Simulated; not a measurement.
`S[SiH2][TeH]` + `CCN(C)C` → `CC[TeH]` + `CN(C)[SiH2]S`  (formal exchange of groups at a Te–Si bond)

Isolated molecules relaxed with PBE0-D4/def2-TZVP; ΔE leaves out vibrations. CCSD(T)/CBS is the MP2 limit (def2-TZVPP, def2-QZVPP) plus CCSD(T) − MP2 in def2-TZVPP, frozen cores. DFT in def2-TZVPP. Elements past krypton have def2 core potentials. For Te outer-core shells are correlated without core-valence functions, which leaves a few kJ/mol of doubt a bond. Each species was taken in one conformer, which may not be the lowest.

| species | ωB97X-V energy (Eh) |
| --- | --- |
| `S[SiH2][TeH]` | -958.05756 |
| `CCN(C)C` | -213.80448 |
| `CC[TeH]` | -347.82889 |
| `CN(C)[SiH2]S` | -824.03760 |

(1) Work out ΔE.

Largest T1 diagnostic among the species: 0.011.

Answers

(1) ΔE = (-347.82889) + (-824.03760) − (-958.05756) − (-213.80448) = -0.00445 Eh = -11.7 kJ/mol. CCSD(T)/CBS gives -16.1 kJ/mol.

Wall times of runs on species here: PBE0-D4/def2-TZVP vibrational analysis (3 runs), 1.9 to 3.3 min each. They ran on 2 threads of Arm Neoverse V1 (where recorded), plus one NVIDIA H100 GPU for one of the runs. Some shared hosts and GPUs; development build.
